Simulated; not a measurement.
Reactions of `C[SeH]`.

Computed with an electronic-structure code on PBE0-D4/def2-TZVP structures; ΔE is electronic, products minus reactants. CBS: MP2 limit from def2 TZ/QZ plus the TZ coupled-cluster correction, frozen cores. This one scheme is used for every species. DFT in def2-TZVPP. B3LYP here is the variant with VWN-RPA as its local correlation; programs differ in this. Elements past krypton have def2 core potentials. For Se, Te outer-core shells are correlated without core-valence functions, which leaves a few kJ/mol of doubt a bond. Scalar relativity is left out up to krypton. Each species was taken in one conformer, which may not be the lowest.

```csv
reaction,CCSD(T)/CBS(def2) (eV)
`C[SeH]` + `C[SiH2][SiH2][SiH2]F` → `C[SiH2][SiH2][SeH]` + `C[SiH2]F`,-1.27
`C[SeH]` + `C=CS` → `C=CSC` + H₂Se,-0.04
`C[SeH]` + `[SeH][SiH]([SeH])[SeH]` → `[SeH][Si]([SeH])([SeH])[SeH]` + CH₄,-1.27
`C[SeH]` + `C=CCN` → `C=CC(N)[SeH]` + CH₄,?
`C[SeH]` + `[CH3][AlH][C](=N)O` → `[CH3][AlH][C](=N)[SeH]` + CH₃OH,0.60
`C[SeH]` + `CN[SiH2]O` → `CN(C)[SiH2]O` + H₂Se,?
`C[SeH]` + `CC[TeH]` → `CC([SeH])[TeH]` + CH₄,-0.16
`C[SeH]` + PH₃ → `P[SeH]` + CH₄,?
`C[SeH]` + `CNC` → `CNC[SeH]` + CH₄,-0.13
`C[SeH]` + `CBC` → `CB(C)[SeH]` + CH₄,-1.52
```

(1) Fill in the missing values. (An estimate is asked.)

Largest T1 diagnostic: 0.014, for `[CH3][AlH][C](=N)O`.

Results:

(1) Computed: `C[SeH]` + `C=CCN` → `C=CC(N)[SeH]` + CH₄: -0.29 eV; `C[SeH]` + `CN[SiH2]O` → `CN(C)[SiH2]O` + H₂Se: +0.21 eV; `C[SeH]` + PH₃ → `P[SeH]` + CH₄: -0.74 eV.

Wall times of runs on species here (3 to 14 atoms): PBE0-D4/def2-TZVPP single point (25 runs), 0.25 to 8.5 s each on 2 to 4 threads, plus one NVIDIA H100 GPU for 2 of the runs; PBE0-D4/def2-TZVP vibrational analysis (18 runs), 1.7 s to 4.3 min each on 2 to 4 threads, plus one NVIDIA H100 GPU for one of the runs. They ran on various AMD EPYC, Arm Neoverse and Intel Xeon processors (where recorded). Some hosts and some GPUs were shared with other jobs. The program was a development build.
